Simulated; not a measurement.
Results of a calculation; reference values are marked as such.
The einsteinium ion Es53+, configuration [Kr] 4d10.

Level of theory: scalar-relativistic Kohn-Sham, PBE, spin-unpolarised, spherical densities, point nucleus (a radial shooting solver on a logarithmic mesh with Libxc functionals).

Energy parts (eV):
total: -866458.59
kinetic: 1070113.22
electron-nucleus: -2103846.95
Hartree: 178919.88
exchange-correlation: -11644.74

Orbitals (lengths in bohr, moments of r in powers of bohr; <r^-3> diverges for s and p1/2):
| orbital | occ. | eigenvalue (eV) | <r^-3> |
|---|---|---|---|
| 1s | 2 | -142055.6 | - |
| 2s | 2 | -29499.28 | - |
| 2p | 6 | -24280.44 | 65420 |
| 3s | 2 | -9569.127 | - |
| 3p | 6 | -8137.772 | 16670 |
| 3d | 10 | -7065.278 | 1717 |
| 4s | 2 | -4224.291 | - |
| 4p | 6 | -3716.521 | 5424 |
| 4d | 10 | -3293.555 | 548.8 |

The highest occupied level is 4d at -3293.6 eV. The density falls to 0.001 e/bohr^3 at r = 0.82 bohr. For comparison, the ionisation energy in NIST's Atomic Spectra Database is 3294 eV (theoretical). In exact Kohn-Sham theory the highest level is minus the ionisation energy, but local and semilocal functionals leave it too shallow, through self-interaction and a potential that decays too fast; potentials with the right tail come closer.

Beside tabulated values, note that scalar-relativistic runs lack spin-orbit coupling.

Time and hardware: the calculation behind this took 0.11 s of wall time on one thread (processor not recorded).
